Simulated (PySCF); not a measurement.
## Finite-field polarisability of S²⁺ (sulfur, charge +2)

[Ne] 3s2 3p2, high-spin 3P determinant. Computed with PySCF 2.14 in aug-cc-pwCVTZ, with no relativity, point nucleus. Frozen: [Ne]. Energy changes in a uniform field (μhartree):

```csv
axis,F (au),HF,MP2,CCSD,CCSD(T)
x,0.0051,-100.950,-96.645,-96.274,-96.186
x,0.0102,-403.813,-386.610,-385.121,-384.770
y,0.0052,-99.705,-96.539,-95.508,-95.390
y,0.0104,-398.868,-386.213,-382.088,-381.613
```

By symmetry the remaining axis equals y.

**Question.** Derive α along x at CCSD(T) from the two fields.

**Answer.** With ΔE = −αF²/2 − γF⁴/24, α = −(16 ΔE(F) − ΔE(2F))/(6F²) = 7.396 bohr³.

**Question.** And the mean polarisability at each level?

**Answer.** The components xx, yy, zz at CCSD(T) are 7.396, 7.055, 7.055, the third axis being equal by symmetry to one of the two computed. Means: HF 7.504, MP2 7.237, CCSD 7.177, CCSD(T) 7.169 bohr³.
